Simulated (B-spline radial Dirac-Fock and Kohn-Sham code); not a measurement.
**X-ray form factors of rutherfordium in several charge states**

The computed values come from a radial finite-basis atomic code: Dirac-Fock densities.

Configurations: Rf⁸⁴⁺ [Ar] 3d2; Rf⁸⁵⁺ [Ar] 3d1; Rf⁸⁶⁺ [Ne] 3s2 3p6; Rf⁸⁷⁺ [Ne] 3s2 3p5; Rf⁹¹⁺ [Ne] 3s2 3p1; Rf⁹²⁺ [Ne] 3s2. The first column is f₀ of Rf⁸⁴⁺, the others are differences from it.

| s (Å⁻¹) | Rf⁸⁴⁺ | Δ Rf⁸⁵⁺ | Δ Rf⁸⁶⁺ | Δ Rf⁸⁷⁺ | Δ Rf⁹¹⁺ | Δ Rf⁹²⁺ |
| --- | --- | --- | --- | --- | --- | --- |
| 0 | 20.000 | -1.000 | -2.000 | -3.000 | -7.000 | -8.000 |
| 0.05 | 19.997 | -1.000 | -1.999 | -2.999 | -6.998 | -7.998 |
| 0.1 | 19.987 | -0.999 | -1.998 | -2.997 | -6.992 | -7.990 |
| 0.15 | 19.970 | -0.997 | -1.995 | -2.992 | -6.981 | -7.978 |
| 0.2 | 19.947 | -0.996 | -1.991 | -2.986 | -6.966 | -7.962 |
| 0.25 | 19.917 | -0.993 | -1.986 | -2.978 | -6.947 | -7.940 |
| 0.3 | 19.881 | -0.990 | -1.980 | -2.969 | -6.924 | -7.914 |
| 0.35 | 19.838 | -0.986 | -1.973 | -2.958 | -6.897 | -7.883 |
| 0.4 | 19.789 | -0.982 | -1.965 | -2.945 | -6.866 | -7.847 |
| 0.45 | 19.733 | -0.978 | -1.956 | -2.930 | -6.831 | -7.807 |
| 0.5 | 19.672 | -0.973 | -1.946 | -2.914 | -6.792 | -7.763 |
| 0.6 | 19.530 | -0.961 | -1.922 | -2.877 | -6.703 | -7.660 |
| 0.7 | 19.364 | -0.947 | -1.895 | -2.834 | -6.598 | -7.541 |
| 0.8 | 19.176 | -0.931 | -1.864 | -2.785 | -6.480 | -7.406 |
| 0.9 | 18.966 | -0.914 | -1.829 | -2.730 | -6.348 | -7.255 |
| 1 | 18.735 | -0.895 | -1.791 | -2.670 | -6.203 | -7.090 |
| 1.1 | 18.486 | -0.874 | -1.750 | -2.606 | -6.047 | -6.912 |
| 1.2 | 18.218 | -0.852 | -1.706 | -2.537 | -5.881 | -6.722 |
| 1.4 | 17.636 | -0.804 | -1.611 | -2.388 | -5.520 | -6.310 |
| 1.6 | 17.000 | -0.752 | -1.508 | -2.226 | -5.130 | -5.864 |
